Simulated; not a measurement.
Cm+, 95 electrons, occupied as [Rn] 5f7 7s2 (the NIST ground configuration).

Method: scalar-relativistic Kohn-Sham, PBE, spin-polarised, spherical densities, point nucleus; open shells are filled with parallel spins first (spin-orbit coupling, left out, can overturn this in heavy ions); hard spherical wall at 12 bohr; computed with a radial shooting solver on a logarithmic mesh with Libxc functionals.

Energy parts (hartree):
total: -31225.7283
kinetic: 37516.0690
electron-nucleus: -79738.5815
Hartree: 11506.8607
exchange-correlation: -510.0765

Orbitals (lengths in bohr, moments of r in powers of bohr; r(90%) holds 90 % of the orbital's charge):
| orbital | occ. | eigenvalue (hartree) | <r> | <r^2> | r(90%) | <1/r> |
|---|---|---|---|---|---|---|
| 1s up | 1 | -4740.407 | 0.01277 | 0.0002308 | 0.0238 | 133.4 |
| 1s down | 1 | -4740.407 | 0.01277 | 0.0002308 | 0.0238 | 133.4 |
| 2s up | 1 | -901.3586 | 0.05363 | 0.003430 | 0.0840 | 31.43 |
| 2s down | 1 | -901.3578 | 0.05363 | 0.003430 | 0.0840 | 31.43 |
| 2p up | 3 | -736.1490 | 0.05065 | 0.003149 | 0.0830 | 25.51 |
| 2p down | 3 | -736.1482 | 0.05065 | 0.003149 | 0.0830 | 25.51 |
| 3s up | 1 | -230.9942 | 0.1385 | 0.02200 | 0.204 | 11.53 |
| 3s down | 1 | -230.9638 | 0.1385 | 0.02199 | 0.204 | 11.53 |
| 3p up | 3 | -185.6433 | 0.1439 | 0.02405 | 0.215 | 9.879 |
| 3p down | 3 | -185.6112 | 0.1439 | 0.02404 | 0.215 | 9.880 |
| 3d up | 5 | -149.1052 | 0.1312 | 0.02010 | 0.203 | 9.117 |
| 3d down | 5 | -149.0801 | 0.1312 | 0.02010 | 0.203 | 9.118 |
| 4s up | 1 | -60.62561 | 0.2986 | 0.1006 | 0.427 | 5.041 |
| 4s down | 1 | -60.60613 | 0.2986 | 0.1006 | 0.427 | 5.040 |
| 4p up | 3 | -45.85077 | 0.3237 | 0.1190 | 0.467 | 4.376 |
| 4p down | 3 | -45.83479 | 0.3238 | 0.1189 | 0.467 | 4.376 |
| 4d up | 5 | -31.95639 | 0.3351 | 0.1291 | 0.495 | 3.952 |
| 4d down | 5 | -31.93860 | 0.3351 | 0.1290 | 0.495 | 3.952 |
| 4f up | 7 | -17.55881 | 0.3275 | 0.1250 | 0.505 | 3.613 |
| 4f down | 7 | -17.52990 | 0.3274 | 0.1249 | 0.504 | 3.613 |
| 5s up | 1 | -14.06514 | 0.6136 | 0.4207 | 0.865 | 2.302 |
| 5s down | 1 | -13.96930 | 0.6119 | 0.4184 | 0.862 | 2.310 |
| 5p up | 3 | -9.41893 | 0.6936 | 0.5396 | 0.985 | 1.969 |
| 5p down | 3 | -9.29332 | 0.6912 | 0.5360 | 0.982 | 1.978 |
| 5d up | 5 | -4.78575 | 0.8060 | 0.7371 | 1.17 | 1.647 |
| 5d down | 5 | -4.63410 | 0.8033 | 0.7328 | 1.17 | 1.655 |
| 5f up | 7 | -0.59103 | 1.203 | 1.761 | 1.91 | 1.103 |
| 5f down | 0 | -0.44128 | 1.255 | 1.961 | 2.04 | 1.076 |
| 6s up | 1 | -2.40230 | 1.337 | 1.995 | 1.90 | 0.9911 |
| 6s down | 1 | -2.25832 | 1.352 | 2.043 | 1.92 | 0.9779 |
| 6p up | 3 | -1.27719 | 1.657 | 3.088 | 2.39 | 0.7808 |
| 6p down | 3 | -1.17308 | 1.696 | 3.240 | 2.45 | 0.7602 |
| 6d up | 0 | -0.33510 | 2.673 | 8.329 | 4.10 | 0.4780 |
| 6d down | 0 | -0.29644 | 2.859 | 9.561 | 4.42 | 0.4451 |
| 6f up | 0 | -0.02033 | 6.684 | 48.15 | 9.15 | 0.1691 |
| 6f down | 0 | -0.02037 | 6.765 | 49.22 | 9.21 | 0.1686 |
| 7s up | 1 | -0.39395 | 3.434 | 13.20 | 4.94 | 0.3646 |
| 7s down | 1 | -0.37541 | 3.538 | 14.00 | 5.09 | 0.3530 |
| 7p up | 0 | -0.21850 | 4.613 | 23.74 | 6.65 | 0.2673 |
| 7p down | 0 | -0.21019 | 4.745 | 25.09 | 6.84 | 0.2600 |

The highest occupied level is 7s down at -10.215 eV. The configuration is held as typed, so some empty levels lie below it. Spin moment in Bohr magnetons: 7. The density falls to 0.001 e/bohr^3 at r = 4.81 bohr. Summed over all electrons, <r^2> = 78.33 bohr^2, which gives a Langevin (diamagnetic) susceptibility term of -62 x 10^-6 cm^3/mol.

Timing: the run behind this took 0.52 s (wall time) on one thread (processor not recorded).
